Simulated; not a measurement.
## Worked example: C3H8AlCl + BH(CH3)(SH) → C3H9AlS + BH(CH3)Cl

Species: C3H8AlCl `C[CH](C)[AlH][Cl]`, singlet; BH(CH3)(SH), singlet; C3H9AlS `C[CH](C)[AlH][SH]`, singlet; BH(CH3)Cl, singlet. The partners trade Cl for SH: Al–Cl and B–SH bonds give way to Al–SH and B–Cl.

Shapes, held fixed at every level: PBE0-D4/def2-TZVP. Flexible molecules stand in one conformer, not always the lowest. Programs: an electronic-structure code. Electronic energies: no zero-point or thermal term.

At CCSD(T)/CBS estimate; 1 Eh = 2625.50 kJ/mol:

| species | energy (Eh) |
| --- | --- |
| C3H8AlCl | -820.836015 |
| BH(CH3)(SH) | -463.660898 |
| C3H9AlS | -759.408972 |
| BH(CH3)Cl | -525.071104 |

Task: Work out ΔE of the reaction at this level.

Result: 
1. Products less reactants: (-759.408972) + (-525.071104) − [(-820.836015) + (-463.660898)] = 0.016837 Eh = +44.2 kJ/mol.

Other levels give +43.3 (CCSD(T)/def2-TZVPP) to +49.2 kJ/mol (HF/def2-SVP). No measured value is set beside it here. The CBS estimate extrapolates MP2 from def2-TZVPP and def2-QZVPP and adds CCSD(T) − MP2 in the triple-zeta set, cores frozen.

Cost: 15 of the runs behind this (inputs of 7 to 14 atoms) took 1.1 s to 15 min of wall time each (median 8.5 s), on 2 to 4 threads of Arm Neoverse V1 (where recorded). Some hosts were shared, so the times are rough. The program was a development build.
